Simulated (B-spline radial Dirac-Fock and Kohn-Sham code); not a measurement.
Atomic plutonium: differential elastic cross section for electrons at 1.92 keV

Method: relativistic (Dirac) partial waves in the static field of the Dirac-Fock atom with Furness-McCarthy exchange, without polarisation or absorption potentials. Computed with a radial atomic solver.

The run's input, task.json:

```json
{"items": [{
  "Z": 94,
  "q": 0,
  "cfg": [[1, 0, 2], [2, 0, 2], [2, 1, 6], [3, 0, 2], [3, 1, 6], [3, 2, 10], [4, 0, 2], [4, 1, 6], [4, 2, 10], [4, 3, 14], [5, 0, 2], [5, 1, 6], [5, 2, 10], [5, 3, 6], [6, 0, 2], [6, 1, 6], [7, 0, 2]],
  "A": 244,
  "rrms": 5.8948,
  "do": "elastic",
  "energies": [[1920.0, 0]],
  "theta": [0, 10, 20, 30, 40, 50, 60, 70, 80, 90, 100, 110, 120, 130, 140, 150, 160, 170, 180]
}]}
```

Command: `python xray2_run.py task.json out`

```csv
θ (°),dσ/dΩ (Å²/sr),Sherman function
0,127,0.000
10,4.02,-0.001
20,0.566,0.012
30,0.196,0.015
40,0.0866,-0.053
50,0.0484,-0.087
60,0.0368,0.045
70,0.0291,0.188
80,0.0162,0.226
90,0.00630,-0.187
100,0.0118,-0.352
110,0.0284,-0.102
120,0.0344,0.019
130,0.0179,0.135
140,0.000608,0.116
150,0.0236,-0.201
160,0.101,-0.077
170,0.194,-0.031
180,0.236,0.000
```

The total elastic cross section is 2.89 Å², the first transport cross section 0.435 Å² and the second, weighted with (3/2) sin²θ, 0.424 Å². The mean deflection is ⟨1 − cos θ⟩ = 0.150, and 6.4 % of the collisions scatter beyond 90°.

On this grid of angles the cross section has minima near 90°, 140°, from interference among the few low partial waves with large phase shifts.
